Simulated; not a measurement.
```yaml
crystal:
  periodic: [false, false, false]
  atoms:
    - {symbol: Ga, position_ang: [-0.466516, -0.085460, -0.827661]}
    - {symbol: O, position_ang: [0.167106, -0.048521, 1.125334]}
    - {symbol: C, position_ang: [0.339503, 1.161181, 1.950534]}
    - {symbol: C, position_ang: [0.410952, 0.632484, 3.375971]}
    - {symbol: C, position_ang: [1.117735, -0.718609, 3.190323]}
    - {symbol: C, position_ang: [0.479164, -1.254519, 1.914836]}
    - {symbol: H, position_ang: [-0.515559, 1.832846, 1.748244]}
    - {symbol: H, position_ang: [1.281206, 1.656130, 1.632933]}
    - {symbol: H, position_ang: [0.959066, 1.321701, 4.046288]}
    - {symbol: H, position_ang: [-0.608310, 0.492952, 3.791193]}
    - {symbol: H, position_ang: [2.209156, -0.575564, 3.051086]}
    - {symbol: H, position_ang: [0.972764, -1.406991, 4.044515]}
    - {symbol: H, position_ang: [1.143638, -1.899129, 1.307079]}
    - {symbol: H, position_ang: [-0.475237, -1.788218, 2.104329]}
    - {symbol: C, position_ang: [1.554562, -0.285294, -1.784862]}
    - {symbol: C, position_ang: [1.380089, -0.307990, -3.265187]}
    - {symbol: H, position_ang: [1.900639, -1.216300, -1.299085]}
    - {symbol: H, position_ang: [1.956153, 0.642715, -1.332573]}
    - {symbol: H, position_ang: [2.391348, -0.346625, -3.744127]}
    - {symbol: H, position_ang: [0.840503, -1.206486, -3.626029]}
    - {symbol: H, position_ang: [0.890923, 0.605034, -3.661246]}
    - {symbol: C, position_ang: [-1.062924, 1.771468, -1.197582]}
    - {symbol: C, position_ang: [0.003214, 2.858656, -1.346357]}
    - {symbol: H, position_ang: [-1.778583, 2.015326, -0.380309]}
    - {symbol: H, position_ang: [-1.675964, 1.688870, -2.121548]}
    - {symbol: H, position_ang: [-0.459589, 3.848357, -1.540374]}
    - {symbol: H, position_ang: [0.628370, 2.972952, -0.437106]}
    - {symbol: H, position_ang: [0.688142, 2.660006, -2.196033]}
    - {symbol: C, position_ang: [-1.193709, -1.934868, -1.017151]}
    - {symbol: C, position_ang: [-2.559231, -2.043080, -0.330064]}
    - {symbol: H, position_ang: [-0.461151, -2.665088, -0.617427]}
    - {symbol: H, position_ang: [-1.267357, -2.118600, -2.109849]}
    - {symbol: H, position_ang: [-2.986475, -3.059789, -0.472784]}
    - {symbol: H, position_ang: [-2.504143, -1.873198, 0.765486]}
    - {symbol: H, position_ang: [-3.299474, -1.326321, -0.740794]}
basis:
  gaussian: {orbitals: def2-TZVP, initial_orbitals: start.molden}
total_charge: 1
magnetization: {spin_polarized: true, initial_magnetization: 1}
hamiltonian: {xc: pbe0, dispersion: d4}
scf: {omitted_lower_state_checks: [starts]}
output: {orbitals: {seedname: orbitals}}
```

The file start.molden holds the orbitals of an earlier run on this structure, at another level or in another basis.

```sh
$ dft run in.yaml --threads 4 --pin off --events-out ev --progress --plain --max-ram 6963MiB
```

Question: Does this run fit into the memory that it is given?

Answer: No. It has 527 basis functions, and the program plans for 9 GiB where 7 GiB are given.

Timing: the PBE0-D4/def2-TZVP single point behind this (35 atoms in its input) lasted 21 s of wall time on 4 threads of Arm Neoverse V1. The host was shared with other jobs. The program was a development build.
